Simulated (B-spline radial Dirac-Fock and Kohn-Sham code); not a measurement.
Levels of muonic ²⁶⁸Db

Nucleus: ²⁶⁸Db, uniformly charged sphere, rms radius 5.9599 fm (empirical formula).

The computed values come from a radial atomic solver: the Dirac equation of a negative muon with reduced mass in the field of a spherical finite nucleus, with the Uehling potential to all orders; nuclear polarisation, deformation, hyperfine structure, self-energy, higher-order vacuum polarisation, relativistic recoil and electron screening are left out. For strongly deformed nuclei the low levels mix with nuclear rotations, which this model lacks.

| level | binding (keV) | point nucleus, no QED (keV) | vacuum polarisation (keV) | ⟨r⟩ (fm) |
| --- | --- | --- | --- | --- |
| 1s1/2 | 14460 | 37750 | 86.717 | 7.6 |
| 2s1/2 | 5378 | 9901 | 29.397 | 20.7 |
| 2p1/2 | 7574 | 9901 | 51.369 | 12.7 |
| 2p3/2 | 7276 | 8058 | 47.882 | 13.3 |
| 3s1/2 | 2726 | 4178 | 12.312 | 41.1 |
| 3p1/2 | 3417 | 4178 | 18.057 | 30.7 |
| 3p3/2 | 3344 | 3628 | 17.367 | 31.4 |
| 3d3/2 | 3618 | 3628 | 20.487 | 23.9 |
| 3d5/2 | 3510 | 3503 | 18.758 | 24.9 |
| 4d3/2 | 2025 | 2034 | 9.018 | 48.4 |
| 4d5/2 | 1982 | 1981 | 8.408 | 49.7 |
| 4f5/2 | 1988 | 1981 | 7.633 | 42.2 |
| 4f7/2 | 1963 | 1956 | 7.294 | 43.0 |

Task: By how much does the finite nuclear size lower the 1s binding energy?

Result: By 23380 keV, 61.94 % of the point-nucleus value (point value plus vacuum polarisation less the binding energy). The 1s orbit has ⟨r⟩ = 7.6 fm.
